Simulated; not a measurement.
Consider the formal exchange of groups at the Si–H bond: `[AlH2][SiH2][SiH3]` + `C=CCC[SiH3]` → `[AlH2][SiH2][SiH2][SiH3]` + `C=CCC`.

Calculated with an electronic-structure code (gas phase, PBE0-D4/def2-TZVP geometries, no zero-point term in ΔE). CBS: MP2 limit from def2 TZ/QZ plus the TZ coupled-cluster correction, frozen cores. Functionals use def2-TZVPP. B3LYP here is the variant with VWN-RPA as its local correlation; programs differ in this. Each species was taken in one conformer, which may not be the lowest. Close contacts that the SMILES don't draw, and that count in the energies: H···Al 2.01 Å in `[AlH2][SiH2][SiH2][SiH3]`.

Question: Is it downhill or uphill in electronic energy at CCSD(T)/CBS, and by how much? (Best estimate.)

Answer: The calculation gave: Downhill: ΔE = -28.7 kJ/mol.

Question: What do these levels give: PBE-D4, r2SCAN-D4, B3LYP-D4, PBE0, MP2/def2-TZVPP, SCS-MP2/def2-TZVPP, CCSD/def2-TZVPP, HF/def2-QZVPP, MP2/def2-QZVPP, HF/CBS(def2), MP2/CBS(def2), CCSD/CBS(def2)? (Estimate.)

Answer: The calculation gave: PBE-D4 -46.7, r2SCAN-D4 -38.3, B3LYP-D4 -27.8, PBE0 -40.1, MP2/def2-TZVPP -22.6, SCS-MP2/def2-TZVPP -17.2, CCSD/def2-TZVPP -22.8, HF/def2-QZVPP -1.7, MP2/def2-QZVPP -23.4, HF/CBS(def2) -1.6, MP2/CBS(def2) -24.4, CCSD/CBS(def2) -24.6 kJ/mol.

Largest T1 diagnostic among the species: 0.014.

In def2-TZVPP, CCSD(T) changes the Hartree–Fock value by −24.7 kJ/mol (the triples alone add −4.1 kJ/mol) and MP2 changes it by −20.4 kJ/mol. The D4 term adds −4.9 kJ/mol with B3LYP and −2.4 kJ/mol with PBE0; it sums over pairs of atoms, weighted by their polarisabilities, and B3LYP, whose exchange is more repulsive, gets the larger term. From PBE to PBE0 (25 % exact exchange), in def2-TZVPP and without D4, ΔE moves by +3.8 kJ/mol.

Wall-clock times of runs on species here (10 to 15 atoms): PBE-D4/def2-TZVPP single point (4 runs), 1.9 to 3.8 s each; r2SCAN-D4/def2-TZVPP single point (4 runs), 2.9 to 8 s each; MP2/def2-QZVPP single point (4 runs), 20 to 36 s each; CCSD(T)/def2-TZVPP single point (4 runs), 34 s to 14 min each. They ran on 2 to 4 threads of various Arm Neoverse and Intel Xeon processors (where recorded). Some hosts were shared, so the times are rough. The program was a development build.
